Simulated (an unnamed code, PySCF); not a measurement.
Gas-phase reaction (SMILES): NB(N)O + 3 [H][H] (H2) → B (BH3) + 2 N (NH3) + O (H2O); energy of full hydrogenation.

Geometries: B3LYP-D3(BJ)/def2-TZVP minima from the unnamed code, one conformer each, not searched for the lowest. Correlated levels leave the core frozen unless marked. No spin-orbit coupling. No relativistic terms. CBS marks a two-point X^-3 extrapolation of the correlation energy; Hartree-Fock from the larger set. Thermal terms are rigid-rotor harmonic-oscillator values from B3LYP-D3(BJ) frequencies (PySCF) at 298.15 K and 1 atm. 1 Eh = 627.5095 kcal/mol.

```json
[
 {"species": "NB(N)O", "E, CCSD(T)/CBS(aug-cc-pVTZ,aug-cc-pVQZ) (unnamed code) (Eh)": "-212.51434", "E, PBE0-D4/def2-TZVPD (unnamed code + dftd4) (Eh)": "-212.57931", "H - E (Eh)": "0.07821", "G - E (Eh)": "0.04321"},
 {"species": "[H][H] (H2)", "E, CCSD(T)/CBS(aug-cc-pVTZ,aug-cc-pVQZ) (unnamed code) (Eh)": "-1.17444", "E, PBE0-D4/def2-TZVPD (unnamed code + dftd4) (Eh)": "-1.16831", "H - E (Eh)": "0.01336", "G - E (Eh)": "-0.00144"},
 {"species": "B (BH3)", "E, CCSD(T)/CBS(aug-cc-pVTZ,aug-cc-pVQZ) (unnamed code) (Eh)": "-26.54880", "E, PBE0-D4/def2-TZVPD (unnamed code + dftd4) (Eh)": "-26.56634", "H - E (Eh)": "0.03008", "G - E (Eh)": "0.00872"},
 {"species": "N (NH3)", "E, CCSD(T)/CBS(aug-cc-pVTZ,aug-cc-pVQZ) (unnamed code) (Eh)": "-56.50411", "E, PBE0-D4/def2-TZVPD (unnamed code + dftd4) (Eh)": "-56.51535", "H - E (Eh)": "0.03799", "G - E (Eh)": "0.01614"},
 {"species": "O (H2O)", "E, CCSD(T)/CBS(aug-cc-pVTZ,aug-cc-pVQZ) (unnamed code) (Eh)": "-76.37513", "E, PBE0-D4/def2-TZVPD (unnamed code + dftd4) (Eh)": "-76.38102", "H - E (Eh)": "0.02495", "G - E (Eh)": "0.00353"}
]
```

Problem. Work out ΔE and ΔH, ΔG, ΔS and the equilibrium constant at 298.15 K at the first level, then ΔH at the second.

Solution. 
1. ΔE = [(-26.54880) + 2×(-56.50411) + (-76.37513)] - [(-212.51434) + 3×(-1.17444)] = 0.10551 Eh = 66.2 kcal/mol at CCSD(T)/CBS(aug-cc-pVTZ,aug-cc-pVQZ).
2. The terms H - E add up to 0.01272 Eh, so ΔH = (0.10551 + (0.01272))×627.5095 = 74.2 kcal/mol.
3. The terms G - E add up to 0.00564 Eh, so ΔG = 69.7 kcal/mol, and ΔS = (0.01272 - (0.00564))×627509.5/298.15 = 14.9 cal/(mol K).
4. log10 K = -ΔG/(RT ln 10) = -51.1, with RT ln 10 = 1.3642 kcal/mol.
5. At PBE0-D4/def2-TZVPD the same steps give ΔE = 66.6 and ΔH = 74.6 kcal/mol, a shift of +0.4 from the first level.
6. These values are not checked against measurement here, since the tables used lack a sound gas-phase enthalpy of formation for at least one species.
